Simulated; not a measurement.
`C[SiH2]O` + `FB(F)[SeH]` → `C[Se]B(F)F` + silanol  (substitution at a C–Si bond)

Gas-phase electronic energies from the program, PBE0-D4/def2-TZVP geometries. CBS: MP2 limit from def2 TZ/QZ plus the TZ coupled-cluster correction, frozen cores. This one scheme is used for every species. For Se outer-core shells are correlated without core-valence functions, which leaves a few kJ/mol of doubt a bond. Scalar relativity is left out up to krypton. Each species was taken in one conformer, which may not be the lowest.

`C[SiH2]O`:

```xyz
9

C    -0.546   -0.532    0.892
Si    0.653    0.144   -0.364
O    -0.093    0.638   -1.752
H    -0.007   -0.889    1.774
H    -1.114   -1.369    0.478
H    -1.254    0.232    1.222
H     1.606   -0.908   -0.795
H     1.410    1.274    0.250
H    -0.657    1.411   -1.705
```

`FB(F)[SeH]`:

Cartesian coordinates in Å:
```
F 0.526 0.536 1.688
B 0.366 0.203 0.424
F 1.394 0.320 -0.390
Se -1.368 -0.439 -0.168
H -0.919 -0.620 -1.553
```

`C[Se]B(F)F`:

```xyz
8

C    -0.140    1.287    0.219
Se   -1.277   -0.252   -0.173
B     0.106   -1.596   -0.280
F     1.383   -1.309   -0.099
F    -0.215   -2.849   -0.540
H    -0.808    2.139    0.331
H     0.547    1.460   -0.604
H     0.404    1.120    1.145
```

`O[SiH3]`:

```xyz
6

O    -0.016   -1.281    0.020
Si   -0.011    0.355   -0.174
H     0.061   -1.627    0.910
H    -1.146    0.997    0.545
H    -0.139    0.592   -1.630
H     1.251    0.964    0.329
```

| species | HF/def2-TZVPP energy (Eh) |
| --- | --- |
| `C[SiH2]O` | -405.27571 |
| `FB(F)[SeH]` | -2624.23919 |
| `C[Se]B(F)F` | -2663.28637 |
| `O[SiH3]` | -366.21048 |

(1) Work out ΔE.

(2) What do rigid-rotor, harmonic-oscillator terms from PBE0-D4/def2-TZVP frequencies (298.15 K, 1 bar) make of the CCSD(T)/CBS value? (Best estimate.)

Largest T1 diagnostic among the species: 0.012.

## Answers

(1) ΔE = (-2663.28637) + (-366.21048) − (-405.27571) − (-2624.23919) = 0.01805 Eh = +47.4 kJ/mol. CCSD(T)/CBS gives +49.0 kJ/mol.

(2) The program gave: ΔZPE = +1.8 kJ/mol, ΔH = +51.8 kJ/mol, ΔS = 5 J/(mol·K), ΔG = +50.2 kJ/mol.

Leaving LDA and LC-ωPBE aside and taking each functional with its dispersion term where it has one, the values, not all of them listed here, spread over 9.2 kJ/mol, from BLYP-D4 to B97M-V. LDA lies +6.3 kJ/mol from PBE without D4. From BLYP to BHLYP (50 % exact exchange), in def2-TZVPP and without D4, ΔE moves by +3.4 kJ/mol.

Wall times of runs on species here (5 to 9 atoms): BLYP-D4/def2-TZVPP single point (4 runs), 0.9 to 4.5 s each; PBE0-D4/def2-TZVPP single point (4 runs), 1 to 2.6 s each; LC-wPBE/def2-TZVPP single point (2 runs), 2.2 to 3.3 s each; PBE0-D4/def2-TZVP relaxation (4 runs), 6 to 24 s each; CCSD(T)/def2-TZVPP single point (4 runs), 5.5 s to 2.2 min each; PBE0-D4/def2-TZVP vibrational analysis (4 runs), 22 s to 2.1 min each. They ran on 2 to 4 threads of Arm Neoverse V1 (where recorded). Some hosts were shared with other jobs. The program was a development build.
